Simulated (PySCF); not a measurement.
Telling isomers of C5H7BO2 apart by NMR

PySCF 2.14 calculation with structure optimised with PBE0-D3(BJ)/def2-SVP, σ from GIAO-PBE0/pcSseg-1 and B3LYP/pcJ-1 coupling constants (spin–dipole term left out of most H,H and C,H couplings); one computed conformer, no relativistic terms, rapidly exchanging positions averaged, no solvent model.

Referencing at the same level of theory: 1H and 13C against TMS. Multiplet labels drop J under 1 Hz and among equivalent protons, and merge close values. Unscaled 3J(H,H) run several per cent high. Carbons bonded to boron are broad in practice. Shifts are as computed. Against solution values, carbons near 30 ppm lie about +2 ppm off and those near 130 ppm about +5 ppm. Of 1211 compounds with measured shifts, 218 miss one by over three times the rms of a fit or turn the order of signals round; such compounds aren't used in these exercises. OH and NH positions are gas-phase values without hydrogen bonding to other molecules.

(1) Tabulate the signals of `OB(O)C1=CC=CC1`, `C#CB(O)OC1CC1`, `C=C(C#CC)B(O)O`, `CC#CB1OCCO1` and their relative energies.

(2) What is the quickest way to tell C#CB(O)OC1CC1 from C=C(C#CC)B(O)O?

(3) What is the quickest way to tell OB(O)C1=CC=CC1 from C=C(C#CC)B(O)O?

(4) What is the quickest way to tell OB(O)C1=CC=CC1 from CC#CB1OCCO1?

## Answers

(1) 
| SMILES | carbon types | δC | δH | E rel. (kcal/mol) |
| --- | --- | --- | --- | --- |
| OB(O)C1=CC=CC1 | 1×C 3×CH 1×CH2 | 150.9, 150.6, 147.9, 140.2, 48.0 | 7.04 (dt, 1H), 7.03 (q, 1H), 6.77 (dq, 1H), 3.86 (br s, 2H), 3.35 (q, 2H) | 0.0 |
| C#CB(O)OC1CC1 | 1×C 2×CH 2×CH2 | 98.2, 85.4, 50.9, 7.9 | 4.18 (m, 1H), 3.73 (br s, 1H), 2.37 (s, 1H), 0.62 (m, 2H), 0.56 (m, 2H) | 53.0 |
| C=C(C#CC)B(O)O | 3×C 1×CH2 1×CH3 | 141.2, 138.3, 101.0, 85.0, 6.0 | 6.13 (dq, 1H), 5.80 (dq, 1H), 3.87 (br s, 2H), 2.10 (t, 3H) | 35.4 |
| CC#CB1OCCO1 | 2×C 2×CH2 1×CH3 | 106.0, 81.5, 67.9, 5.5 | 4.13 (s, 4H), 1.93 (s, 3H) | 33.1 |

Energies are electronic energies at PBE0/pcSseg-1 on these geometries, without zero-point or thermal terms, each for the one conformer computed, which needn't be the lowest.

(2) Count the carbon signals: 4 against 5. The first has a terminal alkyne carbon (CH) at 98.2 ppm, the second a terminal =CH2 carbon at 141.2 ppm. In the proton spectra the most deshielded non-exchanging signals are 4.18 (m, 1H) and 6.13 (dq, J = 2.8, 1.4 Hz, 1H).

(3) Both give the same number of carbon signals, but DEPT or the intensities differ. The first has an alkene CH at 150.9 ppm, the second a terminal =CH2 carbon at 141.2 ppm. In the proton spectra the most deshielded non-exchanging signals are 7.04 (dt, J = 5.9, 1.6 Hz, 1H) and 6.13 (dq, J = 2.8, 1.4 Hz, 1H).

(4) Count the carbon signals: 5 against 4. The first has an alkene CH at 150.9 ppm, the second an alkyne carbon (C) at 81.5 ppm. Their most deshielded carbons lie at 150.9 and 106.0 ppm. In the proton spectra the most deshielded non-exchanging signals are 7.04 (dt, J = 5.9, 1.6 Hz, 1H) and 4.13 (s, 4H).

Wall times with 15 atoms in the input: PBE0/pcSseg-1 NMR shielding (4 runs), 20 to 51 s each; B3LYP/pcJ-1 indirect spin-spin coupling (4 runs), 63 s to 2.1 min each. They ran on one thread of Arm Neoverse N1 or Arm Neoverse V1. This isn't a like-for-like benchmark. The hosts were shared with other jobs, which can slow a run.
